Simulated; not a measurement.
A set of 12 reactions (substitution), with CCSD(T)/CBS values in kJ/mol:

```csv
reaction,ΔE
`C[SiH2][Te]C` + `O[Si](Cl)(Cl)Cl` → `CO[Si](Cl)(Cl)Cl` + `C[SiH2][TeH]`,56.9
`COCC=O` + `CB[TeH]` → `CB[Te]C` + `O=CCO`,-67.6
`N#Cc1ccccc1C#N` + `C=N` → `C=NC#N` + `N#Cc1ccccc1`,26.6
`C#C[Si](C)(F)Cl` + `CC=N` → `C/C=N/C` + `C#C[SiH](F)Cl`,72.9
`COCC=O` + `COCCO` → `COCCOC=O` + `COC`,-45.9
`CC(C)COC(=O)C(C)C` + NH₃ → `CC(C)C(N)=O` + `CC(C)CO`,15.8
`C[SiH2][Te]C` + `O[SiH3]` → `CO[SiH3]` + `C[SiH2][TeH]`,62.2
`COCC=O` + `[SH][Cd][Cl]` → `C[S][Cd][Cl]` + `O=CCO`,-31.2
`C#CC(=O)OC` + `[CH3][SbH][SH]` → `C[S][SbH][CH3]` + `C#CC(=O)O`,-28.1
`COCC=O` + CH₃NH₂ → `CNCOC` + `C=O`,22.9
`COCC=O` + CH₃OH → `COC=O` + `COC`,-59.1
`CC1=CC(C)=[O+][Al-]([OH])([F])[O]1` + `OB(O)O` → `CC1=CC(C)=[O+][B-](O)(O)O1` + `[OH][Al]([OH])[F]`,163.3
```

Calculated with an electronic-structure code (gas phase, PBE0-D4/def2-TZVP geometries, no zero-point term in ΔE). CCSD(T)/CBS adds triple-zeta CCSD(T) − MP2 to the extrapolated MP2 energy (def2 sets, frozen cores). This one scheme is used for every species. Functionals use def2-TZVPP. B3LYP here is the variant with VWN-RPA as its local correlation; programs differ in this. def2 core potentials past Kr. For Cd, Sb, Te outer-core shells are correlated without core-valence functions, which leaves a few kJ/mol of doubt a bond. One conformer a species, not always the lowest.

Q: Give the mean, mean absolute and largest difference (level minus CCSD(T)/CBS, kJ/mol) for: PBE-D4, r2SCAN-D4, ωB97X-V, B2PLYP, PBE, r2SCAN, B3LYP, SCS-MP2/def2-TZVPP, CCSD/def2-TZVPP, HF/def2-QZVPP, SCS-MP2/def2-QZVPP, HF/CBS(def2), MP2/CBS(def2), CCSD/CBS(def2). (An estimate is asked.)

A: the program gave:
```
             level  mean  mean absolute  largest
            PBE-D4  -6.1            6.4    -12.3
         r2SCAN-D4  -4.1            6.0    -13.9
           ωB97X-V  -2.2            6.1    -13.1
            B2PLYP  -2.6            5.5     -9.2
               PBE  -6.3            7.5    -15.9
            r2SCAN  -4.3            6.4    -14.3
             B3LYP  -3.3            8.8    -14.4
SCS-MP2/def2-TZVPP  -0.6            3.4      5.9
   CCSD/def2-TZVPP   0.2            3.9     10.3
     HF/def2-QZVPP   1.9           14.8     37.0
SCS-MP2/def2-QZVPP   0.0            1.4      5.1
      HF/CBS(def2)   2.0           14.9     37.4
     MP2/CBS(def2)  -0.8            5.1      9.7
    CCSD/CBS(def2)   1.0            2.3      5.8
```

The largest T1 diagnostic in the set is 0.016, for `C=NC#N` (customary mark 0.02).

CCSD(T)/CBS is a level of theory with its own doubt, and the functionals carry their triple-zeta basis error, so these figures describe this set and don't rank the functionals.

Wall times of runs on species here (4 to 26 atoms): PBE-D4/def2-TZVPP single point (40 runs), 0.4 to 13 s each on 2 to 5 threads, plus one NVIDIA H100 GPU for 7 of the runs; wB97X-V/def2-TZVPP single point (40 runs), 0.95 to 13 s each on 2 to 5 threads, plus one NVIDIA H100 GPU for 7 of the runs; CCSD(T)/def2-QZVPP single point (6 runs), 7 to 87 s each on 2 threads, plus one NVIDIA H100 GPU for 2 of the runs; PBE0-D4/def2-TZVP vibrational analysis (31 runs), 4 s to 3.6 min each on 2 to 4 threads, plus one NVIDIA H100 GPU for 3 of the runs. They ran on various AMD EPYC, Arm Neoverse and Intel Xeon processors (where recorded). Some hosts and some GPUs were shared, and the program was a development build.
